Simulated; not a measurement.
Q: All-electron atom: the hassium ion Hs4+ in [Rn] 5f14 6d4. Method: scalar-relativistic Kohn-Sham, LDA (Slater exchange, VWN5 correlation), spin-polarised, spherical densities, finite nucleus; open shells are filled with parallel spins first (spin-orbit coupling, left out, can overturn this in heavy ions); Fermi nuclear charge, rms radius 5.97 fm (estimated from 0.836 A^(1/3) + 0.57 fm); computed with a radial shooting solver on a logarithmic mesh with Libxc functionals. Some entries of the table are withheld. Estimate them.

orbital,occ.,eigenvalue (Ry),<1/r> (bohr^-1),<r> (bohr)
1s down,1,-12791.97,170.4,0.01052
1s up,1,-12791.97,170.4,0.01052
2s up,1,-2560.401,40.27,0.04411
2s down,1,-2560.391,40.27,0.04411
2p up,3,-1974.642,29.84,0.04359
2p down,3,-1974.633,29.84,0.04359
3s up,1,-681.0661,14.49,0.1147
3s down,1,-681.0616,14.49,0.1147
3p up,3,-523.8719,11.65,0.1232
3p down,3,-523.8674,11.65,0.1232
3d up,5,-420.6102,10.55,0.1133
3d down,5,-420.6032,10.55,0.1133
4s up,1,-192.2748,6.350,0.2451
4s down,1,-192.2666,6.350,0.2451
4p up,3,-141.3128,5.265,0.2722
4p down,3,-141.3048,5.265,0.2721
4d up,5,-102.0047,4.725,0.2809
4d down,5,-101.9955,4.725,0.2809
4f up,7,-64.35651,4.376,0.2680
4f down,7,-64.34787,4.376,0.2680
5s up,1,-50.08357,2.995,0.4871
5s down,1,-50.06577,2.995,0.4871
5p up,3,-33.26229,2.481,0.5599
5p down,3,-33.24538,2.481,0.5599
5d up,5,-19.21594,2.106,0.6369
5d down,5,-19.19675,2.107,0.6365
6s up,1,-10.91319,1.320,1.024
6s down,1,-10.82776,1.328,1.019
6p up,3,-6.66307,1.021,1.277
6p down,3,-6.51442,1.031,1.268
5f up,7,-6.35201,(1),0.8008
5f down,7,-6.30925,(2),0.7959
6d up,4,-3.36049,0.7220,1.753
7s up,0,-3.22841,0.5618,2.274
6d down,0,-3.16257,0.7236,1.758
7s down,0,-3.04917,0.5506,2.313
7p up,0,-2.25445,0.4447,2.857
7p down,0,-2.13675,0.4277,2.945

A: 
(1) 5f up <1/r> (bohr^-1): 1.629
(2) 5f down <1/r> (bohr^-1): 1.636

The calculation behind this took 0.36 s (wall time) on one thread (processor not recorded).
